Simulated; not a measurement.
The gradient vanishes at this geometry of [C2H5O]+ (point group Cs).

```xyz
8

C      0.8739    -0.3469     0.0562
C     -0.4065     0.3155     0.0863
O     -1.3811    -0.1449    -0.5950
H      1.1623    -0.5842     1.1016
H      1.6391     0.3989    -0.2448
H      0.8983    -1.2351    -0.5837
H     -0.5683     1.2222     0.6908
H     -2.2177     0.3745    -0.5112
```
Charge +1, spin multiplicity 1.

Task: Minimum or saddle, according to PBE/def2-TZVP, restricted?

Result: Minimum. Vibrational wavenumbers (cm⁻¹): 169, 480, 634, 910, 911, 1082, 1090, 1249, 1289, 1357, 1380, 1388 (the lowest ones).
